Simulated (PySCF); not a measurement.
PySCF input (HF/def2-TZVPD):

```python
from pyscf import gto, scf, dft

mol = gto.M(
    atom='''
    C    -2.26223709   -0.10724821   -0.05405423
    C    -0.77427014   -0.15619781    0.09161600
    C    -0.02846144   -0.97415679    0.89580600
    C     1.38504663   -0.75285681    0.78739689
    C     1.82344582    0.23121678   -0.08984316
    S     0.34607524    0.86923333   -0.77764906
    H    -2.67690430    0.87302419    0.21154013
    H    -2.73589117   -0.84876885    0.59727969
    H    -2.58962956   -0.31703641   -1.07983506
    H    -0.48139608   -1.71704952    1.54980464
    H     2.08547466   -1.34244566    1.37806655
    ''',
    basis='def2-tzvpd',
    charge=-1,
    spin=0,
    verbose=4,
)

mf = scf.RHF(mol).density_fit(auxbasis='def2-universal-jkfit')
mf.conv_tol = 1e-9
mf.max_cycle = 100
mf.max_memory = 1500
mf.kernel()
if not mf.converged:
    mf = mf.newton()
    mf.kernel(mf.make_rdm1())
mf.analyze()
```

Output:

```
PySCF version 2.14.0

[INPUT] verbose = 4
[INPUT] num. atoms = 11
[INPUT] num. electrons = 52
[INPUT] charge = -1
[INPUT] spin (= nelec alpha-beta = 2S) = 0
[INPUT] symmetry False subgroup None
[INPUT] Mole.unit = angstrom
[INPUT] Symbol           X                Y                Z      unit          X                Y                Z       unit  Magmom
[INPUT]  1 C     -2.262237090000  -0.107248210000  -0.054054230000 AA   -4.275008528933  -0.202669744250  -0.102147690574 Bohr   0.0
[INPUT]  2 C     -0.774270140000  -0.156197810000   0.091616000000 AA   -1.463158511029  -0.295171082157   0.173129148628 Bohr   0.0
[INPUT]  3 C     -0.028461440000  -0.974156790000   0.895806000000 AA   -0.053784326711  -1.840889535485   1.692828000742 Bohr   0.0
[INPUT]  4 C      1.385046630000  -0.752856810000   0.787396890000 AA    2.617358800452  -1.422693181914   1.487964473434 Bohr   0.0
[INPUT]  5 C      1.823445820000   0.231216780000  -0.089843160000 AA    3.445813202783   0.436936389604  -0.169778966565 Bohr   0.0
[INPUT]  6 S      0.346075240000   0.869233330000  -0.777649060000 AA    0.653987422093   1.642612932044  -1.469543744425 Bohr   0.0
[INPUT]  7 H     -2.676904300000   0.873024190000   0.211540130000 AA   -5.058615988671   1.649776619220   0.399752910055 Bohr   0.0
[INPUT]  8 H     -2.735891170000  -0.848768850000   0.597279690000 AA   -5.170085017916  -1.603940669562   1.128695033865 Bohr   0.0
[INPUT]  9 H     -2.589629560000  -0.317036410000  -1.079835060000 AA   -4.893690632478  -0.599111986415  -2.040592523103 Bohr   0.0
[INPUT] 10 H     -0.481396080000  -1.717049520000   1.549804640000 AA   -0.909706748639  -3.244753335116   2.928706316180 Bohr   0.0
[INPUT] 11 H      2.085474660000  -1.342445660000   1.378066550000 AA    3.940975947120  -2.536854634511   2.604168360924 Bohr   0.0

nuclear repulsion = 260.245658680936
number of shells = 106
number of NR pGTOs = 387
number of NR cGTOs = 276
basis = def2-tzvpd
ecp = {}

******** <class 'pyscf.df.df_jk.DFRHF'> ********
method = DFRHF
initial guess = minao
damping factor = 0
level_shift factor = 0
DIIS = <class 'pyscf.scf.diis.CDIIS'>
diis_start_cycle = 1
diis_space = 8
diis_damp = 0
SCF conv_tol = 1e-09
SCF conv_tol_grad = None
SCF max_cycles = 100
direct_scf = False
Set gradient conv threshold to 3.16228e-05
Initial guess from minao.
******** <class 'pyscf.df.df.DF'> ********
auxbasis = def2-universal-jkfit
init E= -591.157068349626
  HOMO = -0.188614839323518  LUMO = 0.0442752377778703  gap/eV = 6.33726
cycle= 1 E= -589.700665764695  delta_E= 1.46  |g|= 0.46  |ddm|= 4.02
  HOMO = -0.0502137142589138  LUMO = 0.160772717630159  gap/eV = 5.74123
cycle= 2 E= -589.768574712969  delta_E= -0.0679  |g|= 0.275  |ddm|= 2.25
  HOMO = -0.102133493359428  LUMO = 0.169863206396647  gap/eV = 7.40141
cycle= 3 E= -589.788763179583  delta_E= -0.0202  |g|= 0.101  |ddm|= 0.79
  HOMO = -0.107207430149657  LUMO = 0.168370025193543  gap/eV = 7.49884
cycle= 4 E= -589.792980546912  delta_E= -0.00422  |g|= 0.0233  |ddm|=  0.3
  HOMO = -0.103297959093293  LUMO = 0.169116122717517  gap/eV = 7.41276
cycle= 5 E= -589.793288858511  delta_E= -0.000308  |g|= 0.01  |ddm|= 0.108
  HOMO = -0.104054136721476  LUMO = 0.168946897648864  gap/eV = 7.42874
cycle= 6 E= -589.793372244568  delta_E= -8.34e-05  |g|= 0.00473  |ddm|= 0.0394
  HOMO = -0.10389569720887  LUMO = 0.168938554969623  gap/eV = 7.42420
[...]
cycle= 13 E= -589.793405302738  delta_E= -4.42e-10  |g|= 9.77e-06  |ddm|= 0.000133
  HOMO = -0.103978477571712  LUMO = 0.168974955947119  gap/eV = 7.42744
Extra cycle  E= -589.793405302789  delta_E= -5.09e-11  |g|= 6.02e-06  |ddm|= 5.42e-05
converged SCF energy = -589.793405302789
**** SCF Summaries ****
Total Energy =                        -589.793405302788642
Nuclear Repulsion Energy =             260.245658680935719
One-electron Energy =                -1335.262625204216647
Two-electron Energy =                  485.223561220492172
Two-electron Coulomb Energy =          538.150041409469850
DFT Exchange-Correlation Energy =      -52.926480188977678
HOMO-LUMO gap [eV] =                     7.427441244965313
**** MO energy ****
MO #1   energy= -91.7671853215431  occ= 2
MO #2   energy= -11.091360474807   occ= 2
MO #3   energy= -11.0702007817308  occ= 2
MO #4   energy= -11.0518806694401  occ= 2
MO #5   energy= -11.0161669626754  occ= 2
MO #6   energy= -11.0148828252917  occ= 2
MO #7   energy= -8.77080342523728  occ= 2
MO #8   energy= -6.4522729323162   occ= 2
MO #9   energy= -6.45138738544167  occ= 2
MO #10  energy= -6.451249214341    occ= 2
MO #11  energy= -0.961570840801315 occ= 2
MO #12  energy= -0.847774146117846 occ= 2
MO #13  energy= -0.76812274786662  occ= 2
MO #14  energy= -0.722085725762305 occ= 2
MO #15  energy= -0.53333938706612  occ= 2
MO #16  energy= -0.519841551965583 occ= 2
MO #17  energy= -0.463345301882907 occ= 2
MO #18  energy= -0.434073704974102 occ= 2
MO #19  energy= -0.417998782281729 occ= 2
MO #20  energy= -0.351054927183675 occ= 2
MO #21  energy= -0.316769555997193 occ= 2
MO #22  energy= -0.302590316030953 occ= 2
MO #23  energy= -0.246239799108064 occ= 2
MO #24  energy= -0.148522232077051 occ= 2
MO #25  energy= -0.133043769930984 occ= 2
MO #26  energy= -0.103978477571712 occ= 2
MO #27  energy= 0.168974955947119  occ= 0
MO #28  energy= 0.176090462718885  occ= 0
MO #29  energy= 0.199942003601888  occ= 0
MO #30  energy= 0.211058318194036  occ= 0
MO #31  energy= 0.215335744844125  occ= 0
MO #32  energy= 0.230997271859716  occ= 0
MO #33  energy= 0.251028076803416  occ= 0
MO #34  energy= 0.279454779718679  occ= 0
MO #35  energy= 0.280896528080109  occ= 0
MO #36  energy= 0.295492565506322  occ= 0
MO #37  energy= 0.309881252528565  occ= 0
MO #38  energy= 0.315987220197805  occ= 0
MO #39  energy= 0.322332151865636  occ= 0
MO #40  energy= 0.327007664611367  occ= 0
MO #41  energy= 0.351064920578613  occ= 0
MO #42  energy= 0.364786818250436  occ= 0
MO #43  energy= 0.368078238903145  occ= 0
MO #44  energy= 0.380933662866485  occ= 0
MO #45  energy= 0.385374844243878  occ= 0
MO #46  energy= 0.394462891609936  occ= 0
MO #47  energy= 0.398307645404131  occ= 0
MO #48  energy= 0.403480315306157  occ= 0
MO #49  energy= 0.430012674640552  occ= 0
MO #50  energy= 0.432618288000235  occ= 0
MO #51  energy= 0.446740740229424  occ= 0
MO #52  energy= 0.450516217433665  occ= 0
MO #53  energy= 0.45740401232213   occ= 0
MO #54  energy= 0.460480295295465  occ= 0
MO #55  energy= 0.467975347372056  occ= 0
MO #56  energy= 0.473913697278179  occ= 0
MO #57  energy= 0.491706505070049  occ= 0
MO #58  energy= 0.496285563813303  occ= 0
MO #59  energy= 0.498292844167074  occ= 0
MO #60  energy= 0.515137820622513  occ= 0
MO #61  energy= 0.521334018760828  occ= 0
MO #62  energy= 0.522569169829075  occ= 0
MO #63  energy= 0.532950841399792  occ= 0
MO #64  energy= 0.536862544299852  occ= 0
MO #65  energy= 0.543423018677346  occ= 0
MO #66  energy= 0.544063176580013  occ= 0
MO #67  energy= 0.558676127978331  occ= 0
MO #68  energy= 0.567819319329026  occ= 0
MO #69  energy= 0.574532872912421  occ= 0
MO #70  energy= 0.581937336074476  occ= 0
MO #71  energy= 0.593004835988898  occ= 0
MO #72  energy= 0.597911896204177  occ= 0
MO #73  energy= 0.606922942314165  occ= 0
MO #74  energy= 0.607960061736939  occ= 0
MO #75  energy= 0.616297053992771  occ= 0
MO #76  energy= 0.626067961914979  occ= 0
MO #77  energy= 0.627097449135476  occ= 0
MO #78  energy= 0.63770491787778   occ= 0
MO #79  energy= 0.659008380662239  occ= 0
MO #80  energy= 0.661472238893718  occ= 0
MO #81  energy= 0.676681510234498  occ= 0
MO #82  energy= 0.678883235930713  occ= 0
MO #83  energy= 0.68922475915121   occ= 0
MO #84  energy= 0.694609744782612  occ= 0
MO #85  energy= 0.723571325456552  occ= 0
MO #86  energy= 0.729247276609417  occ= 0
MO #87  energy= 0.733888561310926  occ= 0
MO #88  energy= 0.743040367765737  occ= 0
MO #89  energy= 0.747009732857165  occ= 0
MO #90  energy= 0.754449611875983  occ= 0
MO #91  energy= 0.768404396602962  occ= 0
MO #92  energy= 0.795695438408423  occ= 0
MO #93  energy= 0.80795299589501   occ= 0
MO #94  energy= 0.814367255000231  occ= 0
MO #95  energy= 0.832750652948267  occ= 0
MO #96  energy= 0.848042160892522  occ= 0
MO #97  energy= 0.860246794284894  occ= 0
MO #98  energy= 0.870747615075257  occ= 0
MO #99  energy= 0.912701153575083  occ= 0
MO #100 energy= 0.919903430847791  occ= 0
MO #101 energy= 0.927929436062027  occ= 0
MO #102 energy= 0.932760334083116  occ= 0
MO #103 energy= 0.941770164513637  occ= 0
MO #104 energy= 0.95096402347335   occ= 0
MO #105 energy= 0.951714541958858  occ= 0
MO #106 energy= 0.955576991232948  occ= 0
MO #107 energy= 0.976437055729778  occ= 0
[...]
```

It need not be the lowest isomer of its formula. Whether it binds its extra electron was not tested at this geometry.
